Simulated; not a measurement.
Consider the ligand exchange at the Si–Te bond: `C[Si](O)(F)[TeH]` + H–F → `C[Si](O)(F)F` + H₂Te.

Isolated molecules relaxed with PBE0-D4/def2-TZVP; ΔE leaves out vibrations. CCSD(T)/CBS adds triple-zeta CCSD(T) − MP2 to the extrapolated MP2 energy (def2 sets, frozen cores). This one scheme is used for every species. def2 core potentials past Kr. For Te outer-core shells are correlated without core-valence functions, which leaves a few kJ/mol of doubt a bond. One conformer a species, not always the lowest.

`C[Si](O)(F)[TeH]`:

```xyz
10

C    -0.709    0.780   -1.020
Si    0.310   -0.318    0.052
O     1.877   -0.058   -0.326
F    -0.096   -1.838   -0.235
Te    0.031    0.018    2.515
H    -0.470    1.827   -0.825
H    -1.772    0.627   -0.824
H    -0.510    0.565   -2.073
H     2.542   -0.515    0.192
H    -1.203   -1.086    2.545
```

H–F:

```xyz
2

F    -0.280    0.175   -0.320
H     0.280   -0.175    0.320
```

`C[Si](O)(F)F`:

Cartesian coordinates in Å:
```
C -0.482 1.123 -0.297
Si 0.281 -0.402 0.370
O 0.206 -1.585 -0.735
F 1.792 -0.148 0.794
F -0.438 -0.864 1.711
H 0.041 1.450 -1.197
H -1.529 0.946 -0.554
H -0.439 1.928 0.440
H 0.567 -2.449 -0.531
```

H₂Te:

```xyz
3

Te    0.394    0.668    0.061
H    -0.701   -0.132    1.012
H     0.308   -0.536   -1.073
```

| species | SCS-MP2/def2-TZVPP energy (Eh) |
| --- | --- |
| `C[Si](O)(F)[TeH]` | -772.47565 |
| H–F | -100.33020 |
| `C[Si](O)(F)F` | -604.26244 |
| H₂Te | -268.58520 |

Question: Work out ΔE.

Answer: ΔE = (-604.26244) + (-268.58520) − (-772.47565) − (-100.33020) = -0.04179 Eh = -1.14 eV. CCSD(T)/CBS gives -1.04 eV.

Largest T1 diagnostic among the species: 0.011.

The D4 term adds +0.12 eV with B3LYP and +0.07 eV with PBE0; it sums over pairs of atoms, weighted by their polarisabilities, and B3LYP, whose exchange is more repulsive, gets the larger term. From PBE to PBE0 (25 % exact exchange), in def2-TZVPP and without D4, ΔE moves by −0.05 eV. In def2-TZVPP, CCSD(T) changes the Hartree–Fock value by +0.29 eV (the triples alone add +0.06 eV) and MP2 changes it by +0.40 eV.

B3LYP here is the variant with VWN-RPA as its local correlation; programs differ in this.

Wall times of runs on species here (2 to 10 atoms): PBE0-D4/def2-TZVPP single point (4 runs), 0.15 to 2.5 s each; PBE0-D4/def2-TZVP vibrational analysis (3 runs), 1.2 to 72 s each; PBE0-D4/def2-TZVP relaxation (4 runs), 0.76 to 35 s each; CCSD(T)/def2-TZVPP single point (4 runs), 0.25 s to 3.1 min each. They ran on 2 to 4 threads of AMD EPYC 7B13 or AMD EPYC 9R14 (where recorded). Some hosts were shared, and the program was a development build.
